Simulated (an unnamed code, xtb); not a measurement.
One start relaxed at several levels (xtb for GFN2-xTB, else the unnamed code in def2-TZVP; the unnamed code runs restricted): FH3O2Si2 (intended: SMILES F[SiH]1O[SiH2]O1), unrefined distance-geometry conformer 2.

```xyz
8

F     -0.2836    -2.0335     0.9921
Si     0.7201    -0.7678     0.5471
O      0.0956     0.7778     0.9869
Si    -0.6348     0.8483    -0.5601
O      0.5695    -0.2685    -1.0951
H      2.0909    -1.0233     0.9795
H     -1.9986     0.3216    -0.6217
H     -0.5592     2.1452    -1.2286
```
Charge 0, spin multiplicity 1.

Bonds are judged by distance (1.2 times the sum of covalent radii, 1.32 for bridging hydrogen, 1.5 where pieces are held stiffly; atoms across a flat four-ring of two O, N, S or halogen bridges, and doubly bridged s-block atoms, are not joined).

```tsv
level	first stationary point	lowering from it (kcal/mol)	final structure	point group	F–Si bonds (Å)	O–Si bonds (Å)	Si–H bonds (Å)	lowest mode (cm⁻¹)	rough cost (core-s, shared machine)
GFN2-xTB	minimum	0.0	same bonds	Cs	1.589	1.653 to 1.677	1.430 to 1.443	146	-
PBE	minimum	0.0	same bonds	Cs	1.598	1.678 to 1.698	1.477 to 1.489	152	200
PBE0	minimum	0.0	same bonds	Cs	1.579	1.659 to 1.678	1.467 to 1.478	159	300
```
